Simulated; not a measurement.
Species: BNH$_{5}$Cl, charge 0, singlet. BNH5Cl (SMILES BCl.N).
B3LYP-D3(BJ)/def2-TZVP minimum from the program:
```
B
H 1 1.1990
H 1 1.1990 2 115.90
N 1 1.6368 2 106.19 3 -117.62
H 4 1.0176 1 111.45 2 61.95
H 4 1.0176 5 108.82 1 -121.54
H 4 1.0176 5 108.82 6 -116.92
Cl 1 1.8715 2 111.98 3 130.14
```

Total energies in hartree. Open shells are spin-unrestricted; no spin-orbit coupling. Correlated methods leave the cores frozen. No relativity. For partners of very few electrons the exact lower level stands in for a higher one.

```tsv
species	HF/cc-pV(T+d)Z	CCSD(T)/cc-pV(T+d)Z	HF/cc-pV(Q+d)Z	CCSD(T)/cc-pV(Q+d)Z	CCSD(T)/cc-pV(D+d)Z	CCSDT(Q)/cc-pV(D+d)Z
1: BNH5Cl (SMILES BCl.N)	-541.65108	-542.25645	-541.66064	-542.30640	-542.08718	-542.08875
2: B (doublet)	-24.53207	-24.59810	-24.53297	-24.60084	-24.58941	-24.58977
3: H (doublet)	-0.49981	-0.49981	-0.49995	-0.49995	-0.49928	-0.49928
4: Cl (doublet)	-459.48556	-459.67356	-459.48916	-459.69449	-459.60403	-459.60445
5: N (quartet)	-54.40069	-54.51471	-54.40372	-54.52482	-54.47850	-54.47866
```

Work out the atomisation energy (electronic, to ground-state atoms) in kJ/mol: take Hartree-Fock from cc-pV(Q+d)Z, extrapolate the CCSD(T) correlation energy as X^-3 (X = 3, 4), and add CCSDT(Q) - CCSD(T) in cc-pV(D+d)Z. 1 hartree = 2625.5 kJ/mol.


Species 1: correlation (64·(-0.64576) - 27·(-0.60537))/37 = -0.67523; step -0.00157; E1 = -541.66064 + (-0.67523) + (-0.00157) = -542.33744
Species 2: correlation (64·(-0.06787) - 27·(-0.06603))/37 = -0.06921; step -0.00036; E2 = -24.53297 + (-0.06921) + (-0.00036) = -24.60254
Species 3: correlation (64·(0.00000) - 27·(0.00000))/37 = 0.00000; step +0.00000; E3 = -0.49995 + (0.00000) + (+0.00000) = -0.49995
Species 4: correlation (64·(-0.20533) - 27·(-0.18800))/37 = -0.21798; step -0.00042; E4 = -459.48916 + (-0.21798) + (-0.00042) = -459.70756
Species 5: correlation (64·(-0.12110) - 27·(-0.11402))/37 = -0.12627; step -0.00016; E5 = -54.40372 + (-0.12627) + (-0.00016) = -54.53015
-1·E1 +1·E2 +5·E3 +1·E4 +1·E5 = 0.99744 hartree = 2618.8 kJ/mol.
